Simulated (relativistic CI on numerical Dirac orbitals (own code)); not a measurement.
Radial Dirac CI calculation of Cd²⁹⁺.

Command:

```sh
python run_levels.py task.json out
```

Input:

```
atom Cd  Z=48  charge=29  electrons=19
nucleus A=114  rms_radius_fm=4.1478
hamiltonian dirac-coulomb  breit=on  qed=on  c_scale=1
orbitals kli  potential=per-configuration
slater_scale 1
correlation none
mixing on
grid step=0.0125 r_max=3.9
scf mixing=0.4 start=green max_iterations=150 tolerance=2e-08 node_fill=0.05
configurations
  [Ar] 3d
  [Ne] 3s2 3p5 3d2
  [Ne] 3s2 3p4 3d3
  [Ne] 3s 3p6 3d2
  [Ne] 3p6 3d3
end
```

Output:

```
SCF 1: [Ar] 3d
 iter      energy (Ha)   residual   last orbital (Ha)
    1     -4970.145733   4.44e+00    -88.93340
    2     -4999.129886   2.54e+00    -75.25937
    3     -5012.843665   8.19e-02    -59.75781
    4     -5012.862372   2.40e-02    -59.96943
    5     -5012.862413   7.34e-04    -59.76813
    6     -5012.862426   2.99e-04    -59.76620
    7     -5012.862433   1.14e-06    -59.76423
    8     -5012.862433   2.98e-07    -59.76423
    9     -5012.862433   1.47e-08    -59.76423
SCF 2: [Ne] 3s2 3p5 3d2
 iter      energy (Ha)   residual   last orbital (Ha)
    1     -4962.491517   4.48e+00    -88.93340
    2     -4992.388689   2.56e+00    -75.10438
    3     -5006.467972   8.74e-02    -59.48826
    4     -5006.485995   4.78e-02    -59.80058
    5     -5006.491219   3.21e-04    -59.50305
    6     -5006.491221   2.90e-04    -59.50300
    7     -5006.491227   1.36e-06    -59.50107
    8     -5006.491227   1.17e-07    -59.50108
    9     -5006.491227   3.14e-08    -59.50108
   10     -5006.491227   2.02e-10    -59.50108
SCF 3: [Ne] 3s2 3p4 3d3
 iter      energy (Ha)   residual   last orbital (Ha)
    1     -4954.594719   4.52e+00    -88.93340
    2     -4985.451523   2.58e+00    -74.94957
    3     -4999.910928   9.32e-02    -59.22123
    4     -4999.933002   5.37e-02    -59.56820
    5     -4999.939539   1.80e-04    -59.24227
    6     -4999.939544   5.66e-05    -59.24191
    7     -4999.939544   3.33e-06    -59.24151
    8     -4999.939544   1.99e-07    -59.24154
    9     -4999.939544   4.30e-08    -59.24154
      ... 11 steps not shown
SCF 5: [Ne] 3p6 3d3
 iter      energy (Ha)   residual   last orbital (Ha)
    1     -4941.995147   4.55e+00    -88.93340
    2     -4974.284535   2.59e+00    -74.89526
    3     -4989.256490   9.25e-02    -59.24220
    4     -4989.287516   4.22e-02    -59.55060
    5     -4989.290430   3.01e-04    -59.23400
    6     -4989.290433   2.75e-04    -59.23571
    7     -4989.290434   7.92e-06    -59.23378
    8     -4989.290434   2.91e-07    -59.23376
    9     -4989.290434   7.05e-08    -59.23376
   10     -4989.290434   4.65e-10    -59.23376
orbital energies (Ha): 2s -196.6340  2p1/2 -187.0940  2p3/2 -179.9249  3s -70.8841  3p1/2 -67.2992  3p3/2 -65.6903  3d3/2 -60.1330  3d5/2 -59.7642
configuration averages (Ha): Dirac-Coulomb, Breit, QED
  3s2 3p6 3d                   -5012.862433    3.628361    2.569726
  3s2 3p5 3d2                  -5006.491227    3.593968    2.567664
  3s2 3p4 3d3                  -4999.939544    3.560891    2.565616
  3s 3p6 3d2                   -5001.198889    3.604830    2.537558
  3p6 3d3                      -4989.290434    3.583082    2.505618
levels: no., configuration, term, J, E (cm-1), weight
   1 3s2 3p6 3d             2D   3/2              0.0  0.98
   2 3s2 3p6 3d             2D   5/2          75090.7  0.98
   3 3s2 3p5 3d2            4D*  1/2        1164512.2  0.94
   4 3s2 3p5 3d2            4D*  3/2        1175357.4  0.70
   5 3s2 3p5 3d2            4D*  5/2        1205621.1  0.42
   6 3s2 3p5 3d2            4G*  7/2        1231493.2  0.46
   7 3s2 3p5 3d2            4D*  5/2        1245847.3  0.29
   8 3s2 3p5 3d2            4D*  7/2        1262682.9  0.61
   9 3s2 3p5 3d2            4G*  9/2        1265624.8  0.75
  10 3s2 3p5 3d2            2D*  3/2        1290510.4  0.45
  11 3s2 3p5 3d2            4G*  11/2       1292473.0  0.86
  12 3s2 3p5 3d2            4P*  3/2        1295391.5  0.54
  13 3s2 3p5 3d2            4P*  5/2        1296570.5  0.54
  14 3s2 3p5 3d2            2G*  7/2        1319591.8  0.44
lowest total energy -5007.130836 Ha
end: converged
```

Against the reference input this run has: nuclear radius 4.1478 fm. The reference run ends at -5007.108578 Ha with Breit and QED terms. With a changed speed of light or nuclear radius the levels are not those of the real ion, and the QED model is not rescaled.
